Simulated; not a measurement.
Task: These are the eigenvalues of the occupied orbitals of an atom or ion with whole-number occupations (hartree). Calculated with a radial shooting solver on a logarithmic mesh with Libxc functionals: Dirac Kohn-Sham, PBE, spin-unpolarised, spherical densities, point nucleus.

| orbital | eigenvalue |
|---|---|
| 1s1/2 | -4977.831 |
| 2s1/2 | -952.5848 |
| 2p1/2 | -919.8626 |
| 2p3/2 | -726.0705 |
| 3s1/2 | -245.1754 |
| 3p1/2 | -230.3969 |
| 3p3/2 | -184.9970 |
| 3d3/2 | -162.3909 |
| 3d5/2 | -153.5499 |
| 4s1/2 | -64.68244 |
| 4p1/2 | -57.91964 |
| 4p3/2 | -45.70978 |
| 4d3/2 | -35.19884 |
| 4d5/2 | -33.01144 |
| 4f5/2 | -19.16449 |
| 4f7/2 | -18.56505 |
| 5s1/2 | -14.71254 |
| 5p1/2 | -11.97024 |
| 5p3/2 | -8.86921 |
| 5d3/2 | -4.89924 |
| 5d5/2 | -4.43922 |
| 6s1/2 | -2.05712 |
| 6p1/2 | -1.25468 |
| 6p3/2 | -0.78031 |
| 5f5/2 | -0.17825 |
| 7s1/2 | -0.14664 |
| 5f7/2 | -0.11899 |

Which element is it, and in what charge state? The configuration may be excited. Open shells, if any, are shared by 2j + 1.

Result: Z = 98, californium, charge 0: Cf in [Rn] 5f10 7s2. The list shows which subshells hold electrons but not how many an open one holds; the 1s level, -4977.8 hartree, gives Z - s = 99.8 by -(Z - s)^2/2, which with screening and relativity narrows Z to a few neighbours, and the depths of the outer levels then fix element, charge and occupations together.

Run time: the run behind this took 0.22 s of wall time on one thread (processor not recorded).
